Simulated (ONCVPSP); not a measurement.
## Building the ONCV potential for lanthanum (PBE, fully relativistic).

The input file (ONCVPSP 4.0.1):

```
# ATOM AND REFERENCE CONFIGURATION
# atsym  z   nc   nv     iexc    psfile
  La 57.00    9    3        4      upf
#
#   n    l    f
    1    0    2.00
    2    0    2.00
    2    1    6.00
    3    0    2.00
    3    1    6.00
    3    2   10.00
    4    0    2.00
    4    1    6.00
    4    2   10.00
    5    0    2.00
    5    1    6.00
    5    2    1.00
#
# PSEUDOPOTENTIAL AND OPTIMIZATION
# lmax
    3
#
#   l,   rc,      ep,       ncon, nbas, qcut
    0    2.60    0.00    4    8    4.90
    1    2.25    0.00    5   10    7.50
    2    2.40    0.00    4    7    4.70
    3    2.60    0.03    3    6    4.80
#
# LOCAL POTENTIAL
# lloc, lpopt,  rc(5),   dvloc0
    4    5    1.90    0.00
#
# VANDERBILT-KLEINMAN-BYLANDER PROJECTORs
# l, nproj, debl
    0    2    2.20
    1    2    0.50
    2    3    2.10
    3    2    1.30
#
# MODEL CORE CHARGE
# icmod, fcfact, rcfact
    3    1.75    1.60
#
# LOG DERIVATIVE ANALYSIS
# epsh1, epsh2, depsh
   -3.00    5.00    0.02
#
# OUTPUT GRID
# rlmax, drl
    6.00    0.01
#
# TEST CONFIGURATIONS
# ncnf
    4
# nvcnf
#   n    l    f
    4
    5    0    2.00
    5    1    6.00
    5    2    1.00
    6    0    2.00
#
    4
    5    0    2.00
    5    1    6.00
    5    2    1.00
    6    0    1.00
#
    3
    5    0    2.00
    5    1    6.00
    5    2    0.00
#
    4
    5    0    2.00
    5    1    6.00
    5    2    1.00
    4    3    1.00
#
```

Command:

```bash
oncvpspr.x < La.dat > La.out
```

Resulting log (shortened: citation, most of the input echo, consistency checks and plot data are left out):

```
[... start of the log left out ...]
         0.00010     0.00272        9.40
         0.00001     0.00027       10.85

Calculating optimized projector #   2

 for l=   0

    Fraction of norm inside rc  0.123925
    Optimizing pswf for qcut=   4.91 a_B^-1,  ecut=  12.04 Ha
    Residual kinetic energy error=  5.46D-06 Ha

    Energy error per electron        Cutoff
         Ha          eV             Ha
         0.01000     0.27211        5.24
         0.00100     0.02721        8.22
         0.00010     0.00272       10.11
         0.00001     0.00027       11.78

WARNING wellstate: negative energy specified for n= 6 l=  1
WARNING scattering state with energy  0.25000000
WARNING will be used for the first projector

   Wellstate for l =  1  n =  7 kap= -2
     eigenvalue =   0.2500
     asymptotic potential =   0.7500
     half-point radius =  5.9314

Calculating optimized projector #   1

 for l=   1

    Fraction of norm inside rc  0.788268
    Optimizing pswf for qcut=   7.50 a_B^-1,  ecut=  28.10 Ha
    Residual kinetic energy error=  3.92D-08 Ha
 ERROR pspot:  first pseudo wave function has node,          program will stop
 ERROR pspot: try changing psp parameters for this l
```

The run stopped because the optimised pseudo-wave of the first projector has a node, so the radial equation cannot be inverted for a potential.

The run took about 0.63 s on one core of a shared server CPU.
